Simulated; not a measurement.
The gradient vanishes at this geometry of CH6F2Si2.

```xyz
11

F     -1.7637    -1.2583     0.7713
C     -1.6417    -0.4498    -0.3485
F     -1.3011    -1.2686    -1.4144
Si    -0.2591     0.8783    -0.0622
Si     1.7954    -0.1684     0.3864
H     -2.6455    -0.0414    -0.5628
H     -0.2016     1.7188    -1.2997
H     -0.7108     1.7361     1.0784
H      2.8368     0.8845     0.6018
H      2.2015    -1.0246    -0.7691
H      1.6895    -1.0068     1.6189
```
Charge 0, spin multiplicity 1.

Is this stationary point a minimum or a saddle point for PBE/def2-TZVP, restricted? Give the evidence from the Hessian.

Minimum. Vibrational wavenumbers (cm⁻¹): 43, 84, 86, 205, 321, 351 (the lowest ones).
